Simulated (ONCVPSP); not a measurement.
# Scattering properties, ONCV potential for Es

ONCVPSP 4.0.1 input, shortened (lines: element, Z, core and valence counts, functional; n l f; lmax; l rc ep ncon nbas qcut; lloc lpopt rc5 dvloc0; l nproj debl; icmod fcfact rcfact), PBE, scalar-relativistic:

```
  Es 99.00   13    5        4      upf
    1    0    2.00
    2    0    2.00
    2    1    6.00
    3    0    2.00
    3    1    6.00
    3    2   10.00
    4    0    2.00
    4    1    6.00
    4    2   10.00
    4    3   14.00
    5    0    2.00
    5    1    6.00
    5    2   10.00
    5    3   11.00
    6    0    2.00
    6    1    6.00
    6    2    0.50
    7    0    1.50
    3
    0    2.20    0.00    4    9    5.00
    1    1.75    0.00    4    7    4.80
    2    3.55    0.00    5    9    3.70
    3    1.05    0.00    3    7   10.30
    4    5    1.00    0.00
    0    3    2.70
    1    2    3.20
    2    2    3.70
    3    2    0.50
    0    0.00    0.00
```

The phase is arctan(r·R′/R) of the radial function R(r), unwrapped; energies in Ha, scanned from -4 to 5 Ha. A pole is an energy at which the radial function vanishes at the test radius. The pseudo phase is shifted by a multiple of π to meet the all-electron one at the reference energy, and phase errors are pseudo minus all-electron; the curves can meet again beyond the range given. Levels narrower than the energy grid can be missing from the lists of poles.

```csv
channel,radius (bohr),reference energy (Ha),"poles, all-electron","poles, pseudo",unbroken range about the reference energy with phases within 0.05 rad,phase error 1 Ha above the reference energy (rad)
s,2.23,-0.15,"-1.98, 3.48","-1.98, 3.48",the whole range,-0.000
p,1.78,-0.90,0.82,"-1.86, 0.82",above -1.8,+0.000
d,3.60,-0.03,"0.22, 1.98, 4.86","0.22, 2.02, 4.91",below 0.7,+0.078
f,1.06,-0.17,3.85,3.84,the whole range,-0.000
```

Note: ghosts flagged at negative energy: s at -174.3 eV, p at -50.7 eV; GHOST(+) flagged for d at 580.1 eV. A true bound ghost makes a file unfit for plane-wave use.

Phases in the d channel:

| E (Ha) | all-electron | pseudo |
| --- | --- | --- |
| -3.98 | 1.461 | 1.461 |
| -3.50 | 1.453 | 1.453 |
| -3.02 | 1.443 | 1.443 |
| -2.54 | 1.430 | 1.430 |
| -2.06 | 1.411 | 1.411 |
| -1.58 | 1.384 | 1.384 |
| -1.10 | 1.336 | 1.336 |
| -0.62 | 1.221 | 1.221 |
| -0.14 | 0.042 | 0.043 |
| 0.34 | -1.692 | -1.688 |
| 0.82 | -3.055 | -2.914 |
| 1.30 | -4.513 | -4.496 |
| 1.78 | -4.674 | -4.665 |
| 2.26 | -4.765 | -4.756 |
| 2.74 | -4.907 | -4.893 |
| 3.22 | -6.561 | -6.488 |
| 3.70 | -7.676 | -7.676 |
| 4.18 | -7.786 | -7.785 |
| 4.66 | -7.837 | -7.834 |

The ONCVPSP run behind this took 4.7 s of wall time on one thread (processor not recorded).
